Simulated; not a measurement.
Program: an electronic-structure code. Geometries: PBE0-D4/def2-TZVP. ΔE: electronic, gas phase. CCSD(T)/CBS adds triple-zeta CCSD(T) − MP2 to the extrapolated MP2 energy (def2 sets, frozen cores). DFT in def2-TZVPP. def2 core potentials past Kr. For Br, Sn outer-core shells are correlated without core-valence functions, which leaves a few kJ/mol of doubt a bond. Scalar relativity is left out up to krypton. Each species was taken in one conformer, which may not be the lowest.

Consider the redistribution: `C=[CH][SnH2][Br]` + `OBOCF` → `F[CH2][SnH2][Br]` + `C=COBO`.

CCSD(T)/CBS gives +48.8 kJ/mol.

Problem. Another level gave +51.2 kJ/mol. Which?
A. PBE0-D4/def2-TZVPP
B. BHLYP-D4/def2-TZVPP
C. CCSD/def2-TZVPP
D. PBE-D4/def2-TZVPP

Solution. C. CCSD/def2-TZVPP 51.2, PBE0-D4 40.4, PBE-D4 34.4, BHLYP-D4 46.8 kJ/mol.

Largest T1 diagnostic among the species: 0.013.

From BLYP to BHLYP (50 % exact exchange), in def2-TZVPP and without D4, ΔE moves by +12.7 kJ/mol. Leaving LDA and LC-ωPBE aside and taking each functional with its dispersion term where it has one, the values, not all of them listed here, spread over 13.9 kJ/mol, from BLYP-D4 to PBE-QIDH.

CCSD(T)/CBS has its own doubt, a few kJ/mol and more with outer-core shells, so smaller differences from it don't rank the levels.

Wall times of runs on species here (8 to 10 atoms): BLYP-D4/def2-TZVPP single point (4 runs), 1.9 to 2.5 s each; LC-wPBE/def2-TZVPP single point (4 runs), 2.4 to 3 s each; PBE0-D4/def2-TZVP relaxation (4 runs), 25 to 94 s each; CCSD(T)/def2-TZVPP single point (4 runs), 1.9 to 3.5 min each. They ran on 2 to 4 threads of Arm Neoverse V2 (where recorded). Some hosts were shared, and the program was a development build.
